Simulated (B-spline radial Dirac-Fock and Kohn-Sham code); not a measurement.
# Rn¹⁷⁺: scattering cross sections and density moments

System: Rn¹⁷⁺ in the configuration [Xe] 4f14 5d1.

Input of the calculation (task.json; shells as n, l, electrons):

```json
{"items": [{
  "Z": 86,
  "q": 17,
  "cfg": [[1, 0, 2], [2, 0, 2], [2, 1, 6], [3, 0, 2], [3, 1, 6], [3, 2, 10], [4, 0, 2], [4, 1, 6], [4, 2, 10], [4, 3, 14], [5, 0, 2], [5, 1, 6], [5, 2, 1]],
  "A": 222,
  "rrms": 5.6915,
  "do": ["scatter"],
  "s": [0.0, 0.05, 0.1, 0.15, 0.2, 0.25, 0.3, 0.35, 0.4, 0.45, 0.5, 0.6, 0.7, 0.8, 0.9, 1.0, 1.1, 1.2, 1.4, 1.6, 1.8, 2.0, 2.5, 3.0, 3.5, 4.0, 5.0, 6.0],
  "pz": [0, 0.1, 0.2, 0.3, 0.4, 0.5, 0.6, 0.8, 1.0, 1.2, 1.4, 1.6, 1.8, 2.0, 2.5, 3.0, 4.0, 5.0, 7.0, 10.0, 15.0, 20.0, 30.0, 40.0, 60.0, 100.0],
  "hv_scatter": [5000, 10000, 17479.3, 20000, 30000, 100000, 200000, 1000000]
}]}
```

Run with: `python xray_run.py task.json out`

These are calculated numbers from a radial finite-basis atomic code; the model is Dirac-Fock orbitals of the configuration average with a finite nucleus.

```
Sum of ⟨r⟩                          : 23.06 bohr
Sum of ⟨r²⟩                         : 12.72 bohr²
Sum of ⟨1/r⟩                        : 685.98 per bohr
Langevin diamagnetic susceptibility : -10.1 × 10⁻⁶ cm³/mol
Lamb shielding (α²/3)Σ⟨1/r⟩         : 12180 ppm
```

Coherent scattering is the Thomson cross section weighted by f₀², without anomalous dispersion; incoherent scattering is Klein-Nishina weighted by S. The Lamb formula is the non-relativistic shielding expression. Electron correlation is left out.

| hν (keV) | coherent (b) | incoherent (b) | incoherent per electron (b) |
| --- | --- | --- | --- |
| 5 | 2605 | 3.300 | 0.0478 |
| 10 | 1762 | 8.206 | 0.119 |
| 17.4793 | 1017 | 13.81 | 0.200 |
| 20 | 866.6 | 15.27 | 0.221 |
| 30 | 515.2 | 19.81 | 0.287 |
| 100 | 81.56 | 27.25 | 0.395 |
| 200 | 24.21 | 25.35 | 0.367 |
| 1000 | 1.172 | 14.38 | 0.208 |

Incoherent scattering overtakes coherent scattering between 100 and 200 keV.
